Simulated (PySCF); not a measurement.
C₅H₁₂Si, SMILES [SiH3]CC1CCC1.

Coordinates come from a r2SCAN-D4/def2-SVP optimisation. One conformer was computed; it need not be the lowest.

Two levels are set side by side: TDA-PBE/def2-SVPD (PySCF) and TDA-ωB97X/def2-SVPD (PySCF). Vertical, same geometry. The lowest singlet is HOMO→LUMO 98 % with PBE and HOMO→LUMO 77 %, HOMO→LUMO+1 12 % with the other functional; states are paired by order. Differences are taken from unrounded values.

```csv
quantity,TDA-PBE
lowest singlet excitation (eV),6.74
lowest triplet excitation (TDA) (eV),6.54
first bright state (f over 0.05) (eV),7.30
its oscillator strength,0.11
```

Question: These are the TDA-PBE values. What does TDA-ωB97X give? (The exact figures need the calculation; the answer reports its results.)

Answer: 
```tsv
quantity	TDA-ωB97X	TDA-PBE minus TDA-ωB97X
lowest singlet excitation (eV)	8.28	-1.54
lowest triplet excitation (TDA) (eV)	7.90	-1.36
first bright state (f over 0.05) (eV)	8.28	-0.98
its oscillator strength	0.06	0.05
```

A lower first singlet is the usual sign of a functional without exact exchange. Differences between two approximate levels are no errors against the true value.

Rough cost on one machine, each run with all the roots and properties that it gave: TDA-ωB97X against TDA-PBE about 7 times.
